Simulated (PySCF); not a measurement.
## Calculated NMR parameters of BN(C)C

- Formula: C2H8BN
- SMILES: BN(C)C
- Point group of the computed structure: C2v
- Carbon signals: 1
- Proton signals: 2

Bonds (- single, = double, # triple, : aromatic): B1-N2 1.391 Å, N2-C3 1.445 Å, N2-C4 1.444 Å. B1 carries H5, H6; C3 carries H7, H8, H9; C4 carries H10, H11, H12.

[PySCF: coordinates at the PBE0-D3(BJ)/def2-SVP level; GIAO HF/pcSseg-2 shieldings; spin–spin couplings from B3LYP/pcJ-1 (spin–dipole term only in couplings to heteroatoms); gas phase; no relativistic terms; averaged over atoms made equivalent by symmetry, fast rotation or ring inversion; single conformer]

δ = σ(ref) − σ, references computed at the same level: TMS for ¹H (31.68 ppm) and ¹³C (191.47 ppm); ¹¹B (114.51 ppm) vs BF3·OEt2; NH3 for ¹⁵N (260.75 ppm).

```tsv
carbon	δC, type	δH (multiplicity, J in Hz)	HMBC from (abs. J ≥ 3 Hz)	span of the C tensor (ppm)
C3/C4	42.7, CH3	2.79 (s)	H5/H6, H7/H8/H9/H10/H11/H12	63
```

Other nuclei:
```
atoms  nucleus                      environment  δ (ppm)  σ (ppm)
H5/H6       ¹H  hydrogen on a boron bonded to N     4.39    27.29
   B1      ¹¹B           boron bonded to N, 2 H     42.0     72.5
   N2      ¹⁵N        nitrogen bonded to 2 C, B    110.0    150.7
```

Selected couplings (Hz, signed; the shortest-range and largest first, 30 at most; isotopes ¹¹B, ¹H, ¹³C, ¹⁵N): ¹J(B1,H5) 141.5, ¹J(C3,H7) 140.9, ¹J(B1,N2) -31.1, ¹J(N2,C3) -10.5, ²J(B1,C3) 3.8, ²J(N2,H5) -2.6, ³J(B1,H7) 3.2.

1. δC 42.7: methyl carbon bonded to N; deshielded by the electronegative neighbour.
2. δH 4.39: hydrogen on a boron bonded to N.
3. δH 2.79: hydrogen on a methyl carbon bonded to N; its carbon carries N, which withdraws density.

Hydrogens on boron are broadened and split by ¹¹B (spin 3/2, 80 %) and 10B (spin 3). Shifts are as computed, not scaled to solution data. Of 1211 compounds with measured shifts, 218 miss one by over three times the rms of a fit or turn the order of signals round; such compounds aren't used in these exercises. Experimental scales use liquid or dissolved standards, which lie at an offset from isolated NH3 (liquid NH3: subtract about 20 ppm).

Wall-clock times with 12 atoms in the input: HF/pcSseg-2 NMR shielding, 17 s; B3LYP/pcJ-1 indirect spin-spin coupling, 20 s. They ran on one thread of Intel Xeon at 2.7 GHz. This isn't a like-for-like benchmark. The hosts were shared with other jobs.
